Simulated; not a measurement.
One change: `CCB(N)S` becomes `C[CH2][In]([NH2])[SH]`.

PBE0-D4/def2-TZVP geometries, multiplicity 1. Each molecule was computed in one conformer, which needn't be the lowest.

Elements past krypton have def2 core potentials.

| property | `CCB(N)S` |
| --- | --- |
| HOMO energy (B3LYP/def2-TZVPP) / eV | -6.75 |
| HOMO energy (PBE/def2-TZVPP) / eV | -5.77 |
| HOMO–LUMO gap (ωB97M-V/def2-TZVPP) / eV | 11.20 |
| HOMO energy (ωB97M-V/def2-TZVPP) / eV | -9.20 |
| LUMO energy (ωB97M-V/def2-TZVPP) / eV | 1.99 |
| LUMO energy (B3LYP/def2-TZVPP) / eV | 0.23 |

(1) What does the change do to each property? (An estimate is asked.)

## Answers

(1) Computed: 
```tsv
property	`C[CH2][In]([NH2])[SH]`	shift
HOMO energy (B3LYP/def2-TZVPP) / eV	-6.61	0.14
HOMO energy (PBE/def2-TZVPP) / eV	-5.57	0.20
HOMO–LUMO gap (ωB97M-V/def2-TZVPP) / eV	9.89	-1.31
HOMO energy (ωB97M-V/def2-TZVPP) / eV	-9.12	0.08
LUMO energy (ωB97M-V/def2-TZVPP) / eV	0.78	-1.21
LUMO energy (B3LYP/def2-TZVPP) / eV	-0.96	-1.19
```

With PBE0 the HOMO rises by 0.14 eV and the LUMO falls by 1.23 eV, so the gap narrows by about 1.37 eV. PBE moves the HOMO by 0.20 eV and ωB97M-V by 0.08 eV.

B3LYP here is the variant with VWN-RPA as its local correlation; programs differ in this.

Positive LUMOs are unbound, so they and the gaps depend on the basis.

Wall-clock times of runs on species here (13 atoms): PBE0-D4/def2-TZVPP single point (2 runs), 3.4 to 4.2 s each on 2 to 4 threads, plus one NVIDIA H100 GPU for one of the runs; PBE0-D4/def2-TZVP vibrational analysis, 3.4 min on 4 threads. They ran on AMD EPYC 7R13 or Arm Neoverse V1. The hosts and some GPUs were shared with other jobs. The program was a development build.
